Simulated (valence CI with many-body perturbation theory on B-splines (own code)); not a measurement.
## Energy levels of Lv110+

Calculated by configuration interaction combined with many-body perturbation theory (CI+MBPT): four valence electrons over a frozen Dirac-Fock core [He], radial functions for each j: 11 s, 11 p, 9 d, 7 f, 5 g, 2 h, 1 i, with the one-electron correlation potential Σ1 (screened to all orders), the two-electron term Σ2, the three-electron term Σ3, Breit, model QED; selected single and double excitations, second order for the rest (own B-spline code, finite nucleus).

The last digits are not significant, and no measured levels were compared; by estimate large intervals hold to a few tenths of a per cent, small ones and those within an open d or f shell to about a per cent. Among the levels kept, up to 300 cm⁻¹ of a level comes from second order outside the variational space, and about a tenth of that is noise between levels of different J, which matters for small intervals. The start configuration was taken from a lighter ion of the sequence.

Levels 1 to 45 of 47, with energies above the lowest level, (2s^2 2p1/2^2) J=0. "Leading %" is the weight of the configuration and term that name the level; weights of strongly mixed levels are sums over their largest components and can fall short. In the jj column 3d3/2^4 stands for four electrons in 3d with j = 3/2. Lifetimes count E1, E2, E3, M1 and M2 decay at the calculated energies, and are blank where another channel may lead or the interval is too uncertain; long ones can be off by a factor of two.

```tsv
No.	Configuration	Term	J	E (eV)	Leading %	Leading jj	Lifetime
1	2s²2p²	³P	0	0	67	2s^2 2p1/2^2 (100 %)	
2	2s²2p²	³P	1	13762	100	2s^2 2p1/2 2p3/2 (100 %)	79.6 fs
3	2s²2p²	¹D	2	13768	66	2s^2 2p1/2 2p3/2 (100 %)	1.81 ps
4	2s2p³	³P°	2	14250	50	2s 2p1/2^2 2p3/2 (100 %)	5.08 ps
5	2s2p³	¹P°	1	14428	33	2s 2p1/2^2 2p3/2 (100 %)	508 as
6	2s²2p²	³P	2	27697	66	2s^2 2p3/2^2 (99 %)	19.1 fs
7	2s²2p²	¹S	0	27826	66	2s^2 2p3/2^2 (99 %)	18.6 fs
8	2s2p³	⁵S°	2	28011	52	2s 2p1/2 2p3/2^2 (100 %)	1.99 fs
9	2s2p³	³D°	3	28041	100	2s 2p1/2 2p3/2^2 (100 %)	2.11 fs
10	2s2p³	³P°	0	28220	100	2s 2p1/2 2p3/2^2 (100 %)	660 as
11	2s2p³	¹D°	2	28250	74	2s 2p1/2 2p3/2^2 (100 %)	338 as
12	2s2p³	³P°	1	28255	34	2s 2p1/2 2p3/2^2 (100 %)	444 as
13	2s2p³	³P°	1	28257	33	2s 2p1/2 2p3/2^2 (100 %)	435 as
14	2p⁴	³P	2	28776	66	2p1/2^2 2p3/2^2 (99 %)	346 as
15	2p⁴	¹S	0	28906	65	2p1/2^2 2p3/2^2 (99 %)	335 as
16	2s²2p3s	³P°	0	34078	100	2s^2 2p1/2 3s (100 %)	369 as
17	2s²2p3s	³P°	1	34078	67	2s^2 2p1/2 3s (100 %)	326 as
18	2s²2p3p	³D	1	34197	74	2s^2 2p1/2 3p1/2 (100 %)	23.1 fs
19	2s²2p3p	³P	0	34334	64	2s^2 2p1/2 3p1/2 (96 %)	7.19 fs
20	2s2p²3s	⁵P	1	34539	38	2s 2p1/2^2 3s (100 %)	366 as
21	2s2p²3s	³P	0	34644	65	2s 2p1/2^2 3s (96 %)	393 as
22	2s2p²3p	³P°	1	34685	33	2s 2p1/2^2 3p1/2 (100 %)	205 as
23	2s2p²3p	³P°	0	34698	55	2s 2p1/2^2 3p1/2 (100 %)	17.8 fs
24	2s²2p3p	³D	2	38316	50	2s^2 2p1/2 3p3/2 (100 %)	3.50 fs
25	2s²2p3p	³P	1	38321	50	2s^2 2p1/2 3p3/2 (100 %)	3.65 fs
26	2s²2p3d	³F°	2	38430	75	2s^2 2p1/2 3d3/2 (100 %)	544 as
27	2s²2p3d	³D°	1	38454	50	2s^2 2p1/2 3d3/2 (100 %)	60.0 as
28	2s2p²3p	³P°	2	38780	38	2s 2p1/2^2 3p3/2 (100 %)	3.62 fs
29	2s2p²3p	³D°	1	38800	28	2s 2p1/2^2 3p3/2 (100 %)	708 as
30	2s2p²3d	³D	2	38896	30	2s 2p1/2^2 3d3/2 (100 %)	487 as
31	2s2p²3d	³D	1	38897	50	2s 2p1/2^2 3d3/2 (100 %)	565 as
32	2s²2p3d	³F°	3	39227	45	2s^2 2p1/2 3d5/2 (100 %)	102 as
33	2s²2p3d	³P°	2	39227	48	2s^2 2p1/2 3d5/2 (100 %)	102 as
34	2s2p²3d	³D	3	39675	40	2s 2p1/2^2 3d5/2 (100 %)	102 as
35	2s2p²3d	³D	2	39700	27	2s 2p1/2^2 3d5/2 (100 %)	99.9 as
36	2s2p³	³P°	2	42097	50	2s 2p3/2^3 (100 %)	669 as
37	2s2p³	¹P°	1	42276	34	2s 2p3/2^3 (100 %)	282 as
38	2p⁴	³P	1	42658	100	2p1/2 2p3/2^3 (100 %)	224 as
39	2p⁴	¹D	2	42664	67	2p1/2 2p3/2^3 (100 %)	226 as
40	2s²2p4s	³P°	0	45366	100	2s^2 2p1/2 4s (100 %)	565 as
41	2s²2p4s	³P°	1	45369	67	2s^2 2p1/2 4s (100 %)	517 as
42	2s²2p4p	³D	1	45414	74	2s^2 2p1/2 4p1/2 (100 %)	880 as
43	2s²2p4p	³P	0	45454	67	2s^2 2p1/2 4p1/2 (100 %)	895 as
44	2s2p²4s	⁵P	1	45824	38	2s 2p1/2^2 4s (100 %)	565 as
45	2s2p²4s	³P	0	45852	67	2s 2p1/2^2 4s (100 %)	578 as
```

Where two levels of one J and parity lie close, their mixing, g and order are uncertain.

The ionisation energy to 2s²2p ²P°1/2 of the next ion comes out as 58244 eV. All 47 levels together are meant to be complete up to 46069 eV.

Timing: the calculation behind this needed 2.5 min of wall time on one thread of Arm Neoverse V2. The host was shared, so the time is rough.
